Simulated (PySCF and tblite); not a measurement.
The numbers below are computed, except where a source is named.
C₄H₆O₃, numbered as in [CH3:1][O:2]/[CH:3]=[CH:4]/[C:5](=[O:6])[OH:7]. Free energies: PBE0-D3(BJ)/def2-SVP (IEF-PCM, cyclohexane) on GFN2-xTB structures plus GFN2-xTB thermal terms, symmetry and mirror images included. Conformers within 3 kcal/mol (GFN2-xTB free energy) were kept, 10 at most. GIAO shieldings: WP04/pcSseg-1 (IEF-PCM, cyclohexane). Shifts are against TMS (¹H), TMS (¹³C) at the same level. (PySCF 2.14, tblite 0.8.)

Torsions listed: C1–O2–C3–C4, C3–C4–C5–O7, O6–C5–O7–H7.

| conformer | shape | point group | mirror pair | ΔE(DFT) | Δ(G−E) at 150 K | δ C4 (ppm) |
| --- | --- | --- | --- | --- | --- | --- |
| 1 | 0°, 180°, 0° | Cs | no | 0.00 | 0.00 | 97.6 |
| 2 | 0°, 0°, 0° | Cs | no | 0.51 | 0.01 | 99.6 |
| 3 | 180°, 180°, 0° | Cs | no | 2.03 | -0.50 | 102.6 |
| 4 | -179°, 0°, 0° | Cs | no | 2.84 | -0.52 | 104.6 |

Energies in kcal/mol; the thermal term leaves out symmetry numbers and mirror images.

Work out the weights at 150 K and the ¹³C shift of C4 under fast exchange.

RT = 0.298 kcal/mol. Each conformer gets RT ln(σ/g), with σ the rotational symmetry number and g = 2 for a mirror pair: 1: σ = 1, g = 1, G = 0.00 + 0.00 + 0.00 = 0.00, 0.00 above the lowest, exp(−ΔG/RT) = 1.000; 2: σ = 1, g = 1, G = 0.51 + 0.01 + 0.00 = 0.52, 0.52 above the lowest, exp(−ΔG/RT) = 0.173; 3: σ = 1, g = 1, G = 2.03 − 0.50 + 0.00 = 1.53, 1.53 above the lowest, exp(−ΔG/RT) = 0.006; 4: σ = 1, g = 1, G = 2.84 − 0.52 + 0.00 = 2.31, 2.31 above the lowest, exp(−ΔG/RT) = 0.000. The sum is 1.179, so the weights are 84.8, 14.7, 0.5, 0.0 %. The averaged shift is 97.9 ppm. At 298.15 K it is 98.5 ppm. At 298.15 K the leading conformer alone gives 97.6 ppm and bare DFT energies give 98.3 ppm.

The minima are those of GFN2-xTB; planar forms about aryl–S or allylic bonds may be saddles in DFT.


Conformer gaps in def2-SVP on xTB geometries can be 2 kcal/mol too large for S=O, P=O and other polar bonds.

Timing: the run behind this (13 atoms in its input) took 59 s of wall time on one thread of AMD EPYC 9R45. The host was shared with other jobs.
